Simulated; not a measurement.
Reactions of CH₆BFOSi, SMILES `B[SiH](F)OC`.

Computed with an electronic-structure code on PBE0-D4/def2-TZVP structures; ΔE is electronic, products minus reactants. CCSD(T)/CBS is the MP2 limit (def2-TZVPP, def2-QZVPP) plus CCSD(T) − MP2 in def2-TZVPP, frozen cores. This one scheme is used for every species, atoms too. DFT in def2-TZVPP. No spin–orbit coupling; open shells (•) take unrestricted orbitals. Spin–orbit coupling would lower the free atoms: a little for B, C, F, O, Si. For Br outer-core shells are correlated without core-valence functions, so the limit isn't a true one: a few kJ/mol of doubt a bond, and 10 to 20 or more in all where bonds break to atoms. Scalar relativity is left out up to krypton. Each species was taken in one conformer, which may not be the lowest. Close contacts that the SMILES don't draw, and that count in the energies: Br···B 2.66 Å in `B[SiH](F)Br`.

| reaction | B2PLYP (kJ/mol) |
| --- | --- |
| `B[SiH](F)OC` + HBr → `B[SiH](F)Br` + CH₃OH | 13 |
| `B[SiH](F)OC` → BH₃ + `CO[Si]F` | 97 |
| `B[SiH](F)OC` + H₂ → `B[SiH2]F` + CH₃OH | 89 |
| `B[SiH](F)OC` + `N[SiH2][SiH3]` → `BN[SiH2][SiH3]` + `CO[SiH2]F` | -176 |
| `B[SiH](F)OC` → `CB(F)[SiH2]O` | -95 |
| `B[SiH](F)OC` + H₂ → `B[SiH2]OC` + H–F | 133 |
| `B[SiH](F)OC` + H₂ → `CO[SiH2]F` + BH₃ | -50 |
| `B[SiH](F)OC` + `NBO` → `BBN` + `CO[SiH](O)F` | -11 |
| `B[SiH](F)OC` → B• + C• + F• + 6 H• + O• + Si• | 4022 |
| `B[SiH](F)OC` + H₂S → `CO[SiH](F)S` + BH₃ | -87 |

Q: Give the CCSD(T)/CBS values in the same order. (Best estimate.)

A: the program gave: 9, 109, 91, -171, -95, 129, -44, -12, 4060, -88 kJ/mol.

Largest T1 diagnostic: 0.014, for `CO[Si]F`.

Wall-clock times of runs on species here (2 to 12 atoms): PBE0-D4/def2-TZVPP single point (19 runs), 0.05 to 7.5 s each; PBE0-D4/def2-TZVP relaxation (19 runs), 0.15 to 60 s each; MP2/def2-QZVPP single point (11 runs), 6.5 to 28 s each; PBE0-D4/def2-TZVP vibrational analysis (17 runs), 0.15 s to 2.4 min each. They ran on 2 to 4 threads of various AMD EPYC, Arm Neoverse and Intel Xeon processors (where recorded). Some hosts were shared, and the program was a development build.
